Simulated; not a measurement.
Si2C4⁺, relaxed as a doublet with UKS PBE-D4/def2-SVP, starting from the GFN2-xTB geometry. Force threshold 0.02 eV/Å.

Another isomer (doublet) lies 2.02 eV lower at PBE0-D4/def2-TZVP; other spin states weren't run for this one.

Start:

```xyz
6

Si   -0.455   -1.996    1.551
Si    2.191    0.127    0.095
C     0.538   -0.762    0.657
C    -1.785    1.407   -1.280
C     0.219    0.261   -0.190
C    -0.708    0.963   -0.834
```

```
         step  energy (eV)  largest force component (eV/Å)  SCF passes
            1  -19866.1247                           3.070          74
            2  -19866.2840                           1.039          32
            3  -19866.3376                           0.236          31
            4  -19866.3569                           0.331          26
            5  -19866.3961                           0.596          33
            6  -19866.4502                           0.433          32
            7  -19866.4924                           0.638          34
            8  -19866.5319                           0.674          33
            9  -19866.5842                           0.538          33
10 (rejected)  -19866.5750                           0.481          33
           11  -19866.6051                           0.194          29
           12  -19866.6071                           0.102          28
           13  -19866.6074                           0.025          29
           14  -19866.6075                           0.010          30
```

Force components are those of the run's own axes.

End:

```xyz
6

Si    0.666   -2.120    1.750
Si    1.791   -0.174    0.298
C    -0.026   -0.866    0.688
C    -1.450    1.917   -1.658
C    -0.253    0.150   -0.142
C    -0.728    1.092   -0.937
```

By distances, no bond broke or formed. The bond that changes most is Si2–C5, from 2.00 to 2.12 Å (atoms count from 1).

No frequencies were taken in this run, so the end may be a saddle point.

Run time 13 s (4 threads of Arm Neoverse V2 on a shared host).
